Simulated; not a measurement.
The gradient vanishes at this geometry of C3H3Al.

```xyz
7

Al     1.8675    -0.0196    -1.1708
C     -0.5899    -0.6286    -0.1537
C     -0.5536     0.6677    -0.1187
C      0.7261    -0.0325     0.4428
H     -1.1741    -1.5287    -0.3117
H     -1.0866     1.6061    -0.2270
H      0.8106    -0.0645     1.5392
```
Charge 0, spin multiplicity 1.

**Question.** Is this stationary point a minimum or a saddle point for PBE/def2-TZVP, restricted as run? Give the evidence from the Hessian.

**Answer.** First-order saddle, 173i cm⁻¹. Vibrational wavenumbers (cm⁻¹): 173i, 160, 556, 570, 628, 814 (the lowest ones). The lowest imaginary mode moves mainly H6, H5, C4, C3, C2. Stepping along it and relaxing lowers the energy by 0.423 eV: it rearranges (formed Al1–C2), SMILES [CH]1[C@@H]2[Al][C@H]12, and the point group is then Cs (minimum). Another start of this set ends 1.45 eV lower than the final point ([CH]1=[C]2[CH2][Al]12; Cs). The multiplicity was held at 1; other spin states were not compared, and one may lie lower.
